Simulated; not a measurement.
Results of a calculation; reference values are marked as such.
Es, 99 electrons, occupied as [Rn] 5f11 7s2. Code: a radial shooting solver on a logarithmic mesh with Libxc functionals. Model: scalar-relativistic Kohn-Sham, PBEsol, spin-polarised, spherical densities, finite nucleus; open shells are filled with parallel spins first (spin-orbit coupling, left out, can overturn this in heavy ions); Fermi nuclear charge, rms radius 5.85 fm (estimated from 0.836 A^(1/3) + 0.57 fm); hard spherical wall at 12 bohr.

Normalised radial functions P(r) = r R(r), r in bohr:

```
   r/bohr * 6d up (the largest magnitude, 0.525, reaches the edge; | marks zero)
 0.001128                             *
 0.001823                             *
 0.002947                             *
 0.004762                             *
 0.007696                             *
  0.01244                             *
   0.0201                             |*
  0.03248                             | *
  0.05249                             |   *
  0.08416                             |    *
    0.136                             *
   0.2198                      *      |
   0.3552                            *|
    0.574                             |          *
   0.9277                             *
    1.499         *                   |
    2.423  *                          |
    3.915       *                     |
    6.328                *            |
    10.23                          *  |
```

6d up (empty): eigenvalue -0.717 eV, 3 radial nodes at r = 0.140, 0.368, 0.927 bohr, <r> = 3.66 bohr, 90 % of the charge inside 6.16 bohr.

Cost: the calculation behind this needed 0.39 s on one thread (processor not recorded).
